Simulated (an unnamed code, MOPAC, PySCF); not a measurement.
Protons, H atoms and electrons added to or taken from CCO. Gas-phase values, no solvent. One relaxed conformer stands for each flexible species; it need not be the lowest. Strings in code marks are SMILES.

Quantity: vertical detachment energy (energy after one electron is removed minus that of the parent at the parent's geometry), in eV. Levels without diffuse functions put anions too high.

Level 1: frozen-core CCSD(T)/aug-cc-pVTZ // B3LYP-D3(BJ)/def2-TZVPD (unnamed code)
Level 2: PBE-D3(BJ)/def2-TZVPD // B3LYP-D3(BJ)/def2-TZVPD (PySCF)
Level 3: frozen-core MP2/aug-cc-pVTZ // B3LYP-D3(BJ)/def2-TZVPD (unnamed code)
Level 4: minus the HOMO energy of PM7 // B3LYP-D3(BJ)/def2-TZVPD (MOPAC)

```tsv
species	level 1	level 2	level 3	level 4
`C[CH-]O` (C–C–O–H torsion 120°) (not the most acidic site)	0.52	0.45	0.58	0.82
```
